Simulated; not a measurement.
Reactions of C₂H₇F₂NOSi (`CN[Si](F)(F)OC`).

Isolated molecules relaxed with PBE0-D4/def2-TZVP; ΔE leaves out vibrations. CBS: MP2 limit from def2 TZ/QZ plus the TZ coupled-cluster correction, frozen cores. This one scheme is used for every species. DFT in def2-TZVPP. Elements past krypton have def2 core potentials. For In, Se outer-core shells are correlated without core-valence functions, which leaves a few kJ/mol of doubt a bond. Scalar relativity is left out up to krypton. One conformer a species, not always the lowest.

| reaction | CCSD(T)/CBS(def2) (kJ/mol) |
| --- | --- |
| `CN[Si](F)(F)OC` + `[Cl][InH][SeH]` → `[CH3][In]([Cl])[SeH]` + `CO[Si](N)(F)F` | -78 |
| `CN[Si](F)(F)OC` + `O=CCO` → `COCC=O` + `CO[Si](N)(F)F` | 15 |
| `CN[Si](F)(F)OC` + H₂ → `CN[SiH](F)OC` + H–F | 139 |
| `CN[Si](F)(F)OC` + `C=C(F)[SiH3]` → `CO[Si](F)(F)F` + `C=C([SiH3])NC` | ? |

Problem. Fill in the missing values. (Estimate.)

Solution. Computed: `CN[Si](F)(F)OC` + `C=C(F)[SiH3]` → `CO[Si](F)(F)F` + `C=C([SiH3])NC`: -117.1 kJ/mol.

Largest T1 diagnostic: 0.014, for `O=CCO`.

Wall-clock times of runs on species here: PBE0-D4/def2-TZVP vibrational analysis (10 runs), 0.15 s to 2.9 min each. They ran on 2 to 4 threads of various AMD EPYC, Arm Neoverse and Intel Xeon processors (where recorded), plus one NVIDIA H100 GPU for one of the runs. Some shared hosts and GPUs; development build.
